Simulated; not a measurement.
Cartesian coordinates in Å:
```
C 1.0338 -0.0378 -1.5819
Si 0.0611 -0.6200 -0.1123
F 0.8540 -1.8457 0.5626
Si -0.2950 0.9840 1.5551
S -1.8208 -1.2871 -0.8627
H 2.0449 0.2445 -1.2796
H 1.1094 -0.8309 -2.3301
H 0.5555 0.8291 -2.0430
H -0.8885 2.2016 0.9404
H -1.2468 0.4433 2.5634
H 0.9728 1.3578 2.2387
H -2.3804 -1.4388 0.3493
```

Total charge 0; spin multiplicity 1.

**Question.** List the r2SCAN/def2-TZVPP orbital energies in eV. (Best estimate.)

**Answer.** The program gave: Occupied: -2409.21, -1792.29, -1790.96, -666.02, -273.04, -213.66, -157.74, -157.64, -157.54, -142.57, -141.47, -97.48, -97.44, -97.38, -96.32, -96.32, -96.32, -31.11, -19.31, -18.48, -14.32, -13.13, -11.57, -11.11, -10.97, -10.53, -10.31, -9.86, -9.07, -8.99, -8.26, -7.38, -6.71. Lowest empty: -0.71, -0.60, -0.27, 0.67, 0.99, 1.37, 1.47, 1.67.
